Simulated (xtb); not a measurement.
C₂H₂O₄, SMILES O=C(O)C(=O)O. All values are semi-empirical tight-binding results from xtb (GFN2-xTB unless named), good for trends rather than for accurate numbers. The structure is a stationary point at GFN2-xTB. One conformer was computed; it need not be the lowest.

Optimised geometry:

```xyz
8

O     -0.9473    -1.4747     0.0123
C      0.1628    -0.7543    -0.0012
O      1.2729    -1.2037    -0.0127
C     -0.1628     0.7543    -0.0012
O      0.9473     1.4747     0.0123
O     -1.2729     1.2037    -0.0127
H     -0.7498    -2.4265     0.0110
H      0.7498     2.4265     0.0110
```

A frequency run showed that this geometry is not a minimum.

| Quantity | Result |
|---|---|
| point group as xtb finds it | C2h |
| orbital gap | 3.26 eV |
| dipole moment | 0.04 D |
| static polarisability (D4 model) | 41.7 bohr³ |
| solvation energy, GFN2-xTB/ALPB(water) | -13.5 kcal/mol |
| solvation energy, GFN2-xTB/ALPB(ch2cl2) | -7.3 kcal/mol |

Computed IR lines (harmonic; lines under 4 % of the strongest left out, lines within 3 cm⁻¹ merged):
ν (cm⁻¹): 603 (m), 679 (s), 1127 (s), 1217 (m), 1801 (vs), 3416 (w) (against the strongest line: vs over 80 %, s over 45 %, m over 15 %, w over 4 %, vw less). 1 imaginary mode(s) remain.

Q: Give the atomic charges and the Wiberg bond orders between heavy atoms. (Estimate from the structure and the level; the computed values follow.)

A: charges (e) O1 -0.34, C2 0.34, O3 -0.35, C4 0.34, O5 -0.34, O6 -0.35, H7 0.35, H8 0.35. Bond orders O1–C2 1.18, C2–O3 1.79, C2–C4 0.88, C4–O5 1.18, C4–O6 1.79.
